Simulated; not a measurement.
Harmonic frequencies (cm⁻¹) at PBE0-D4/def2-TZVP from the program: 158, 230, 264, 272, 323, 345, 352, 356, 380, 444, 760, 791, 818, 845, 903, 982, 995, 1574, 1579, 3630, 3637, 3727, 3738, 3935.

Each molecule was computed in one conformer, which needn't be the lowest.

(1) Which molecule is it?
A. `C[SiH](N)Cl`
B. `CN[SiH3]`
C. `CN[SiH2]F`
D. `N[Si](N)(O)F`

Answers

(1) D.

Wall times of runs on species here: PBE0-D4/def2-TZVP vibrational analysis (4 runs), 95 s to 3.2 min each. They ran on 2 to 4 threads of AMD EPYC 7R13 or Arm Neoverse V1 (where recorded), plus one NVIDIA H100 GPU for one of the runs. Some shared hosts and GPUs; development build.
